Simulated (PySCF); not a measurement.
O2Se. Atoms are numbered in the order given.

```xyz
3

O      0.0000    -1.3340     0.5929
Se     0.0000     0.0000    -0.2790
O      0.0000     1.3340     0.5929
```
Charge 0, spin multiplicity 1.

The structure is a stationary point at ωB97X-D3(BJ)/def2-TZVP.

These are PBE/def2-TZVPD (PySCF) values and carry that method's errors.

ESP charges are fitted to the potential on shells at 1.4 to 2.0 van der Waals radii. Atomic charges (e):

| atom | meta-Löwdin | IAO | ESP fit |
|---|---|---|---|
| O1 | -0.67 | -0.70 | -0.33 |
| Se2 | 1.33 | 1.41 | 0.65 |
| O3 | -0.67 | -0.70 | -0.33 |
